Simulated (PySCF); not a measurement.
H₇FSi₃ (SMILES F[SiH2][SiH2][SiH3]), singlet, geometry from GFN2-xTB; CASSCF(2,4)/6-31G in PySCF.

This input is right and runs as meant.

Input for PySCF:
```python
from pyscf import gto, scf, mcscf
import numpy

mol = gto.M(
    atom='''
Si   -2.180140   -0.027563    0.342604
Si   -0.169878    1.089012    0.037958
Si    1.732140   -0.217762   -0.021528
F     1.299909   -1.605747   -0.735554
H    -2.149898   -0.858889    1.550337
H    -3.324689    0.877149    0.490161
H    -2.489636   -0.915006   -0.780509
H    -0.224735    1.906915   -1.188473
H     0.028917    2.095612    1.097528
H     2.249075   -0.677787    1.265189
H     2.862078    0.212115   -0.840723
''',
    basis='6-31g',
    charge=0,
    spin=0,
    verbose=3,
)

mf = scf.RHF(mol)
mf.kernel()
mc = mcscf.CASSCF(mf, 4, 2)
mc.fix_spin_(ss=0.0)
mc.kernel()
occ = numpy.linalg.eigvalsh(mc.fcisolver.make_rdm1(mc.ci, mc.ncas, mc.nelecas))[::-1]
ss = mc.fcisolver.spin_square(mc.ci, mc.ncas, mc.nelecas)[0]
print('natural occupations', occ.round(4), ' <S^2>', round(ss, 4))
```

It converges to -970.14515 Eh.

Edit:
```diff
 mc.fix_spin_(ss=0.0)
+mc.max_cycle_macro = 1
 mc.kernel()
```

Q: What does the program do after this edit?

A: max_cycle_macro is too small. The run doesn't converge: `natural occupations [1.9861e+00 9.6000e-03 3.9000e-03 4.0000e-04]  <S^2> 0.0`.

Edit:
```diff
 mf.kernel()
-mc = mcscf.CASSCF(mf, 4, 2)
+mc = mcscf.CASSCF(mf, 63, 2)
 mc.fix_spin_(ss=0.0)
```

Q: Predict the outcome of the edited job.

A: The active space reaches past the basis. The run stops with an error: `AssertionError`.
